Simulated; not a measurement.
Consider the cleavage of the Si–Si bond: `C=C[SiH]([SiH3])Cl` + HBr → `C=C[SiH](Cl)Br` + SiH₄.

Program: an electronic-structure code. Geometries: PBE0-D4/def2-TZVP. ΔE: electronic, gas phase. CBS: MP2 limit from def2 TZ/QZ plus the TZ coupled-cluster correction, frozen cores. This one scheme is used for every species. Functionals use def2-TZVPP. For Br outer-core shells are correlated without core-valence functions, which leaves a few kJ/mol of doubt a bond. Scalar relativity is left out up to krypton. One conformer a species, not always the lowest.

`C=C[SiH]([SiH3])Cl`:

Z-matrix (Å, degrees):
```
Si
C 1 1.852
Cl 1 2.071 2 109.7
Si 1 2.340 2 112.4 3 -118.6
H 1 1.487 2 108.3 3 117.3
C 2 1.331 1 122.0 3 -122.8
H 2 1.088 1 119.1 3 59.2
H 4 1.487 1 110.2 2 176.6
H 4 1.487 1 109.4 2 56.6
H 4 1.488 1 110.0 2 -63.0
H 6 1.087 2 121.7 1 2.3
H 6 1.086 2 122.2 1 -177.8
```

HBr:

Cartesian coordinates in Å:
```
Br -0.522 0.351 0.331
H 0.522 -0.351 -0.331
```

`C=C[SiH](Cl)Br`:

```xyz
9

C    -1.116   -0.979   -0.597
C    -0.654   -0.166    0.349
Si    0.967    0.681    0.150
Cl    0.729    2.713    0.223
Br    2.345    0.087    1.778
H    -0.560   -1.168   -1.511
H    -2.068   -1.493   -0.502
H    -1.238   -0.002    1.251
H     1.593    0.327   -1.141
```

SiH₄:

```xyz
5

Si    0.000    0.000    0.000
H    -1.066    0.969   -0.360
H    -0.448   -0.822    1.152
H     1.235    0.737    0.368
H     0.278   -0.884   -1.160
```

CCSD(T)/CBS gives -101.6 kJ/mol.

(1) Another level gave -95.0 kJ/mol. Which?
A. revPBE/def2-TZVPP
B. B97M-V/def2-TZVPP
C. r2SCAN0/def2-TZVPP
D. HF/def2-TZVPP

(2) What do rigid-rotor, harmonic-oscillator terms from PBE0-D4/def2-TZVP frequencies (298.15 K, 1 bar) make of the CCSD(T)/CBS value? (An estimate is asked.)

Largest T1 diagnostic among the species: 0.012.

## Answers

(1) B. B97M-V -95.0, r2SCAN0 -100.9, revPBE -87.1, HF/def2-TZVPP -113.6 kJ/mol.

(2) Computed: ΔZPE = +4.0 kJ/mol, ΔH = -99.7 kJ/mol, ΔS = -13 J/(mol·K), ΔG = -95.7 kJ/mol.

From BLYP to BHLYP (50 % exact exchange), in def2-TZVPP and without D4, ΔE moves by −10.8 kJ/mol. In def2-TZVPP, CCSD(T) changes the Hartree–Fock value by +15.8 kJ/mol (the triples alone add +1.3 kJ/mol) and MP2 changes it by +4.5 kJ/mol.

CCSD(T)/CBS has its own doubt, a few kJ/mol and more with outer-core shells, so smaller differences from it don't rank the levels.

Wall-clock times of runs on species here (2 to 12 atoms): PBE0-D4/def2-TZVPP single point (4 runs), 0.45 to 4.1 s each; B97M-V/def2-TZVPP single point (4 runs), 1.4 to 13 s each; PBE0-D4/def2-TZVP relaxation (4 runs), 2 to 37 s each; CCSD(T)/def2-TZVPP single point (4 runs), 0.89 s to 3.8 min each; PBE0-D4/def2-TZVP vibrational analysis (4 runs), 3.5 s to 2.5 min each. They ran on 2 to 4 threads of various AMD EPYC, Arm Neoverse and Intel Xeon processors (where recorded). Some hosts were shared, and the program was a development build.
